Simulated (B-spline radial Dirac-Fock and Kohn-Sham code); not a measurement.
Atomic nobelium: differential elastic cross section for electrons at 918 eV

These are calculated numbers from a radial atomic solver; the model is relativistic (Dirac) partial waves in the static field of the Dirac-Fock atom with Furness-McCarthy exchange, without polarisation or absorption potentials.

```csv
θ (°),dσ/dΩ (Å²/sr),Sherman function
5,23.2,0.001
10,5.62,0.005
15,1.86,0.008
20,0.807,-0.001
25,0.431,-0.029
30,0.239,-0.068
35,0.144,-0.077
40,0.119,-0.003
45,0.127,0.087
50,0.134,0.142
55,0.117,0.178
60,0.0779,0.211
65,0.0342,0.240
70,0.00788,-0.088
75,0.0113,-0.635
80,0.0408,-0.235
85,0.0786,-0.100
90,0.104,-0.034
95,0.102,0.011
100,0.0750,0.052
105,0.0373,0.097
110,0.00940,0.041
115,0.00628,-0.743
120,0.0295,-0.332
125,0.0664,-0.203
130,0.0964,-0.151
135,0.102,-0.129
140,0.0794,-0.124
145,0.0398,-0.143
150,0.00673,-0.271
155,0.00403,0.248
160,0.0444,0.056
165,0.122,0.023
170,0.213,0.011
175,0.286,0.004
```

The total elastic cross section is 3.31 Å², the first transport cross section 0.817 Å² and the second, weighted with (3/2) sin²θ, 0.906 Å². The mean deflection is ⟨1 − cos θ⟩ = 0.247, and 12 % of the collisions scatter beyond 90°.

On this grid of angles the cross section has minima near 40°, 70°, 115°, 155°, from interference among the few low partial waves with large phase shifts.
